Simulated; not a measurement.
Reactions of AlH₅N₂, SMILES `[NH2][AlH][NH2]`.

Program: an electronic-structure code. Geometries: PBE0-D4/def2-TZVP. ΔE: electronic, gas phase. CBS: MP2 limit from def2 TZ/QZ plus the TZ coupled-cluster correction, frozen cores. Small cases extrapolate CCSD(T) itself. DFT in def2-TZVPP. Open shells (•) are unrestricted, without spin–orbit coupling. Spin–orbit coupling would lower the free atoms: a little for Al. Each species was taken in one conformer, which may not be the lowest.

| reaction | PBE-D4 (eV) | r2SCAN-D4 (eV) |
| --- | --- | --- |
| `[NH2][AlH][NH2]` + `[SiH3]N[SiH3]` → `[NH2][AlH][N]([SiH3])[SiH3]` + NH₃ | -0.20 | -0.19 |
| `[NH2][AlH][NH2]` + `BS` → `B[S][AlH][NH2]` + NH₃ | -0.19 | -0.14 |
| `[NH2][AlH][NH2]` + `C=N` → `C=[N][AlH][NH2]` + NH₃ | 0.16 | 0.16 |
| `[NH2][AlH][NH2]` + CH₃NH₂ → `C[NH][AlH][NH2]` + NH₃ | -0.01 | 0.01 |
| `[NH2][AlH][NH2]` + `CCF` → `C[CH2][Al]([NH2])[NH2]` + H–F | -0.59 | -0.56 |
| `[NH2][AlH][NH2]` + acetylene → `C#[C][AlH][NH2]` + NH₃ | 0.17 | 0.19 |
| `[NH2][AlH][NH2]` + `O[SiH2][SiH3]` → `[NH2][AlH][O][SiH2][SiH3]` + NH₃ | -0.75 | -0.80 |
| `[NH2][AlH][NH2]` + H₂ → `[NH2][AlH2]` + NH₃ | 0.66 | 0.74 |
| `[NH2][AlH][NH2]` + HCl → `[NH2][AlH][Cl]` + NH₃ | -0.86 | -0.88 |
| `[NH2][AlH][NH2]` → Al• + 5 H• + 2 N• | 27.41 | 26.98 |

(1) Give the CCSD(T)/CBS values in the same order. (Best estimate.)

Largest T1 diagnostic: 0.018, for Al•.

Extrapolated directly: `[NH2][AlH][NH2]` + H₂ → `[NH2][AlH2]` + NH₃; `[NH2][AlH][NH2]` → Al• + 5 H• + 2 N•.

Answers

(1) Computed: -0.19, -0.16, 0.22, 0.01, -0.69, 0.21, -0.81, 0.73, -0.85, 27.23 eV.

Wall times of runs on species here (2 to 14 atoms): PBE0-D4/def2-TZVPP single point (21 runs), 0.05 to 6 s each; PBE0-D4/def2-TZVP vibrational analysis (19 runs), 0.15 s to 3.1 min each. They ran on 2 to 4 threads of various AMD EPYC, Arm Neoverse and Intel Xeon processors (where recorded). Some hosts were shared with other jobs. The program was a development build.
